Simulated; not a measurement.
The tennessine anion Ts- inside a hard spherical wall (all orbitals vanish at R), configuration held at [Rn] 5f14 6d10 7s2 7p6 and not refilled when levels cross. Calculated with a radial shooting solver on a logarithmic mesh with Libxc functionals: scalar-relativistic Kohn-Sham, PBE, spin-polarised, spherical densities, finite nucleus; Fermi nuclear charge, rms radius 6.13 fm (estimated from 0.836 A^(1/3) + 0.57 fm). Eigenvalues in eV for spin up, with the zero of energy where the potential of the charges vanishes at infinity; a dash marks a level that is unbound or too diffuse for the functional's potential to be trusted. A positive occupied level is held by the wall or, in an anion where self-interaction has pushed it up, behind a barrier. The pressure on the wall is -dE/dV.

R (bohr)  E (hartree)  kinetic (hartree)    e(6p)    e(6d)    e(7s)   e(7p)  e(7d, empty)  e(6f, empty)  pressure (GPa)
20        -52888.7630          73095.875  -96.221  -24.331  -17.805  -0.015         2.863         3.359        < 0.0001
15        -52888.7629          73095.875  -96.211  -24.321  -17.795  -0.006         3.891         4.859        0.000442
12        -52888.7624          73095.879  -96.157  -24.267  -17.743   0.038         4.944         6.556         0.00710
10        -52888.7602          73095.894  -96.000  -24.112  -17.594   0.165         6.048         8.431          0.0553
8         -52888.7467          73095.974  -95.429  -23.549  -17.063   0.622         7.934        11.421           0.549
6         -52888.6472          73096.473  -93.208  -21.381  -15.090   2.479        12.468        16.721            7.86
5         -52888.4177          73097.512  -90.229  -18.523  -12.570   5.252        18.060        21.564            37.0
4         -52887.5843          73101.137  -83.884  -12.604   -7.303  12.252        30.985        30.516             229
3.5       -52886.3869          73106.315  -77.802   -7.068   -2.001  20.093        44.510        38.604             672
1.5       -52748.1681          73589.584   95.712   197.30   318.20  453.81        580.00        315.68          421000

Time and hardware: 10 timed runs behind this needed 0.31 to 0.35 s of wall time each (median 0.34 s), on one thread (processor not recorded).
